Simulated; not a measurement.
Reaction (formal exchange of groups at a Ge–N bond): `[NH2][Ge][O][SiH3]` + CH₄ → `[CH3][Ge][O][SiH3]` + NH₃

Program: an electronic-structure code. Geometries: PBE0-D4/def2-TZVP. ΔE: electronic, gas phase. CBS: MP2 limit from def2 TZ/QZ plus the TZ coupled-cluster correction, frozen cores. This one scheme is used for every species. DFT in def2-TZVPP. For Ge outer-core shells are correlated without core-valence functions, which leaves a few kJ/mol of doubt a bond. Scalar relativity is left out up to krypton. One conformer a species, not always the lowest.

`[NH2][Ge][O][SiH3]`:

Cartesian coordinates in Å:
```
N 2.011 -0.617 1.213
Ge 1.521 -0.145 -0.466
O -0.222 0.048 -0.042
Si -1.580 0.461 -0.851
H 2.958 -0.836 1.477
H 1.353 -0.683 1.976
H -2.570 -0.647 -0.776
H -2.180 1.679 -0.244
H -1.290 0.740 -2.287
```

CH₄:

Z-matrix (Å, degrees):
```
C
H 1 1.090
H 1 1.090 2 109.5
H 1 1.090 2 109.5 3 -120.0
H 1 1.090 2 109.5 3 120.0
```

`[CH3][Ge][O][SiH3]`:

Z-matrix (Å, degrees):
```
C
Ge 1 1.983
H 1 1.095 2 108.9
H 1 1.092 2 112.7 3 -121.5
H 1 1.095 2 109.1 3 116.7
O 2 1.799 1 94.6 3 -59.5
Si 6 1.639 2 134.2 1 179.9
H 7 1.486 6 109.5 2 119.6
H 7 1.486 6 109.5 2 -120.9
H 7 1.491 6 111.1 2 -0.7
```

NH₃:

```xyz
4

N     0.094    0.258   -0.062
H    -0.390   -0.164   -0.845
H     0.851   -0.365    0.191
H    -0.554    0.271    0.716
```

| level | ΔE (kJ/mol) |
| --- | --- |
| PBE | 96.3 |
| HF/def2-TZVPP | 100.1 |
| MP2/def2-TZVPP | 98.6 |
| HF/def2-QZVPP | 99.9 |

(1) What does CCSD(T)/CBS give? (An estimate is asked.)

Largest T1 diagnostic among the species: 0.014.

Results:

(1) The calculation gave: +94.5 kJ/mol. The listed levels differ from it by 1.8, 5.6, 4.1, 5.4 kJ/mol.

Leaving LDA and LC-ωPBE aside and taking each functional with its dispersion term where it has one, the values, not all of them listed here, spread over 7.7 kJ/mol, from revPBE-D4 to r2SCAN-D4. LDA lies +4.5 kJ/mol from PBE without D4. At CCSD(T), def2-SVP lies +11.0 kJ/mol from the extrapolated value and def2-TZVPP +0.5 kJ/mol.

CCSD(T)/CBS has its own doubt, a few kJ/mol and more with outer-core shells, so smaller differences from it don't rank the levels.

Wall-clock times of runs on species here (4 to 10 atoms): revPBE-D4/def2-TZVPP single point (4 runs), 0.25 to 3.6 s each on 2 to 4 threads; LC-wPBE/def2-TZVPP single point (3 runs), 0.75 to 5.5 s each on 2 to 4 threads; CCSD(T)/def2-QZVPP single point (2 runs), 4.8 to 10 s each on 2 threads; PBE0-D4/def2-TZVP vibrational analysis (4 runs), 1.7 s to 7.9 min each on 2 to 4 threads. They ran on AMD EPYC 7R13 or Arm Neoverse V2 (where recorded). Some hosts were shared with other jobs. The program was a development build.
